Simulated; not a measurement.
Isolated molecules relaxed with PBE0-D4/def2-TZVP; ΔE leaves out vibrations. CBS: MP2 limit from def2 TZ/QZ plus the TZ coupled-cluster correction, frozen cores. This one scheme is used for every species. Functionals use def2-TZVPP. B3LYP here is the variant with VWN-RPA as its local correlation; programs differ in this. For Br outer-core shells are correlated without core-valence functions, which leaves a few kJ/mol of doubt a bond. Scalar relativity is left out up to krypton. Each species was taken in one conformer, which may not be the lowest.

Consider the ligand exchange at the Si–N bond: `N[SiH](O)Br` + CH₃OH → `CO[SiH](O)Br` + NH₃.

Problem. Is it downhill or uphill in electronic energy at CCSD(T)/CBS, and by how much? (Best estimate.)

Solution. The calculation gave: Downhill: ΔE = -11.7 kcal/mol.

Problem. What do these levels give: B3LYP-D4, r2SCAN, B3LYP, SCS-MP2/def2-TZVPP, HF/def2-QZVPP, MP2/CBS(def2)? (Estimate.)

Solution. Computed: B3LYP-D4 -11.9, r2SCAN -11.5, B3LYP -11.1, SCS-MP2/def2-TZVPP -11.9, HF/def2-QZVPP -12.0, MP2/CBS(def2) -11.7 kcal/mol.

Largest T1 diagnostic among the species: 0.010.

The D4 term adds −0.8 kcal/mol with B3LYP and −0.5 kcal/mol with PBE0; it sums over pairs of atoms, weighted by their polarisabilities, and B3LYP, whose exchange is more repulsive, gets the larger term.

Wall-clock times of runs on species here (4 to 10 atoms): PBE0-D4/def2-TZVPP single point (4 runs), 0.46 to 5.5 s each on 2 to 4 threads; CCSD(T)/def2-QZVPP single point (2 runs), 10 to 87 s each on 2 threads. They ran on AMD EPYC 7R13 or Intel Xeon Platinum 8581C (where recorded). Some hosts were shared, so the times are rough. The program was a development build.
